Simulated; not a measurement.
cyclo-(Cl2SnNMe)2 (C2H6Cl4N2Sn2) was relaxed with r2SCAN-D4 (def2-SVP) in these states: charge -1 doublet, neutral singlet. The geometries follow in no particular order.

In the def2 sets Sn takes a core potential; there is no spin–orbit coupling.

A:

```xyz
16

Sn    1.127    0.256    0.899
Cl    1.176    2.273    2.226
Cl    3.384   -0.532    1.196
N     0.593    0.363   -1.041
C     1.269    0.931   -2.179
Sn   -1.183   -0.764   -0.923
Cl   -1.442   -1.040   -3.439
Cl   -2.948    0.876   -0.396
N    -0.382   -1.087    1.143
C    -1.288   -1.104    2.273
H     1.250    2.041   -2.187
H     2.330    0.619   -2.251
H     0.767    0.593   -3.103
H    -2.008   -1.937    2.148
H    -0.753   -1.304    3.222
H    -1.892   -0.184    2.414
```

B:

```xyz
16

Sn   -0.609   -1.202   -0.683
Cl   -0.486   -1.479   -3.015
Cl   -1.783   -3.077    0.082
N    -1.248    0.603    0.033
C    -2.411    1.398   -0.307
Sn    0.568    1.153    0.793
Cl    0.601    1.689    3.072
Cl    1.713    2.918   -0.257
N     1.116   -0.759    0.319
C     2.424   -1.383    0.273
H    -2.316    1.949   -1.262
H    -3.308    0.759   -0.375
H    -2.619    2.135    0.488
H     3.015   -1.104    1.162
H     2.327   -2.482    0.300
H     3.017   -1.119   -0.623
```

Judge from the bond lengths which geometry belongs to which state (an estimate).

A is the charge -1 doublet (Sn6–Cl7 2.544 Å, Sn6–N9 2.240 Å, Sn6–Cl8 2.466 Å); B is the neutral singlet (Sn6–Cl7 2.341 Å, Sn6–N9 2.044 Å, Sn6–Cl8 2.351 Å).

Timing: of two timed runs behind this (r2SCAN-D4/def2-SVP relaxation; inputs of 16 atoms), the shorter took 28 s of wall time and the longer 2.9 min, on one NVIDIA H100 GPU, with 2 threads of AMD EPYC 7R13. Launch command: `dft run in.yaml --threads 2 --pin off --events-out ev --progress --plain --max-ram 32768MiB --backend cuda --devices 0, --max-vram 18GiB`. The hosts and some GPUs were shared, and the program was a development build.
